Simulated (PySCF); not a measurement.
# Excitation energy of At²⁺ by level of theory

At²⁺ [Xe] 4f14 5d10 6s2 6p3 (4S) → At²⁺ [Xe] 4f14 5d10 6s2 6p2 7s1, s spin flipped, as a difference of total energies. All numbers are calculated (PySCF 2.14, scalar relativity through the core potential, in aug-cc-pVQZ-PP with ECP60MDF). Correlated levels: valence: 5s2 5p6 5d10 frozen. The calculations carry no spin-orbit coupling.

```csv
method,excitation energy (eV)
UHF,13.909
MP2 (valence),13.860
SCS-MP2 (valence),13.744
```

How much does correlation contribute at MP2 (valence)?

13.860 − (13.909) = -0.049 eV, measured against UHF.

Spin-orbit coupling is strong in these open shells (close to jj coupling). The scalar numbers leave it out and a first-order estimate fails, so it can dominate the gap to the real levels.

The upper determinant mixes two multiplicities, so it lies between the two terms.

The promoted electron is Rydberg-like, and one or two diffuse shells describe it only roughly, which tends to raise the upper state.

The coupled-cluster amplitudes are large for the upper state (T1 above 0.03 or a double amplitude above 0.15), so a single reference is strained.
